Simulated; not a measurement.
```yaml
crystal:
  periodic: [false, false, false]
  atoms:
    - {symbol: Si, position_ang: [-0.789129, -0.004819, -0.536467]}
    - {symbol: C, position_ang: [-0.762032, -0.025961, 1.295904]}
    - {symbol: C, position_ang: [-0.752947, -0.040157, 2.512130]}
    - {symbol: H, position_ang: [-0.743411, -0.052686, 3.587895]}
    - {symbol: C, position_ang: [0.924567, 0.027060, -1.185301]}
    - {symbol: C, position_ang: [2.058685, 0.048171, -1.624418]}
    - {symbol: H, position_ang: [3.062372, 0.066840, -2.011430]}
    - {symbol: H, position_ang: [-1.516325, 1.208102, -1.004859]}
    - {symbol: H, position_ang: [-1.481790, -1.226540, -1.033455]}
basis:
  gaussian: {orbitals: def2-mTZVP}
magnetization: {spin_polarized: true, initial_magnetization: 2}
hamiltonian: {xc: {name: PBE0}, dispersion: d4}
scf: {omitted_lower_state_checks: [starts]}
```

```sh
$ dft run in.yaml --threads 2 --pin off --events-out ev --progress --plain --max-ram 22528MiB --backend cpu
```

Shortened log:

```
Functional definition: PBE0
1135 factors; their error is unknown
mean field evaluation 1: about -12061.1820 eV, gradient 4.7e1 eV
mean field evaluation 2: about -12037.9126 eV, gradient 7.4e1 eV
mean field evaluation 4: about -12072.3860 eV, gradient 1.4e1 eV
mean field evaluation 8: about -12073.5826 eV, gradient 3.1e-1 eV
mean field evaluation 16: about -12074.1970 eV, gradient 1.2e0 eV
mean field evaluation 32: about -12074.6116 eV, gradient 4.9e-4 eV
mean field -12074.61159892 eV, -443.7337917947 hartree, gradient 6.3e-6 eV, S^2 2.006424; 0 other end points of the search recorded, 0 dependent functions left out
reference -12074.61163334 eV, -443.7337930597 hartree; 22, 20 occupied and 88, 90 virtual orbitals, 1135 factors
Total energy: -12074.76912281 eV, -443.7395806907 hartree
Checks for a lower state left out: starts
```

It took 8.5 s on 2 threads of AMD EPYC 7R13 on a shared host.
